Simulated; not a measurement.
Someone proposes this structure and relaxes it. [HfCl3(OSiH3)]+ (intended: bonds 3 Cl–Hf, 1 Hf–O, 3 H–Si, 1 O–Si), every atom displaced at random, sigma 0.40 A.

```xyz
9

Hf     0.2840     0.6792     0.9734
Cl     1.3060     1.7200     2.2370
Cl    -1.0129     0.1908     2.9133
Cl    -0.8367     1.8944     0.3981
O      0.8083    -1.0948     0.1702
Si    -0.2100    -0.5573    -1.7199
H     -1.1940    -0.9959    -1.3100
H      0.6666    -2.2781    -1.4723
H      0.1886     0.4416    -2.1899
```
Charge +1, spin multiplicity 2.

Method: B3LYP (VWN5)/def2-TZVP with def2 ECPs, unrestricted.

After 29 energy evaluations the energy has fallen by 390.4 kcal/mol and it returns to the intended bonding, Cl3Hf–O–SiH3. Against the displaced start: No longer counted as bonds: Hf1–Si6 (3.00 → 3.65 Å), which was only a close contact across the bent Hf–O–Si link. Newly counted as bonds: O5–Si6 (2.21 → 1.64 Å), Si6–H8 (1.95 → 1.55 Å). The end point (Cs): minimum.

Final geometry:
Bonds (Å): Hf1–Cl2 2.317, Hf1–Cl3 2.317, Hf1–Cl4 2.348, Hf1–O5 2.009, O5–Si6 1.644, Si6–H7 1.475, Si6–H8 1.549, Si6–H9 1.475; angles (°): Cl2–Hf1–Cl3 112.7, Cl2–Hf1–Cl4 113.0, Cl2–Hf1–O5 108.6, Cl3–Hf1–Cl4 113.0, Cl3–Hf1–O5 108.7, Cl4–Hf1–O5 100.0, Hf1–O5–Si6 179.2, O5–Si6–H7 111.7, O5–Si6–H8 97.2, O5–Si6–H9 111.7, H7–Si6–H8 107.4, H7–Si6–H9 119.0, H8–Si6–H9 107.4.

At the end point <S²> = 0.76. Spin–orbit coupling is left out, which matters for heavy atoms. The multiplicity was held at 2; other spin states were not compared, and one may lie lower. Bonds are judged by distance (1.2 times the sum of covalent radii, 1.32 for bridging hydrogen, 1.5 where pieces are held stiffly; atoms across a flat four-ring of two O, N, S or halogen bridges, and doubly bridged s-block atoms, are not joined).

The first relaxation and Hessian took around 50 core-minutes (rough).
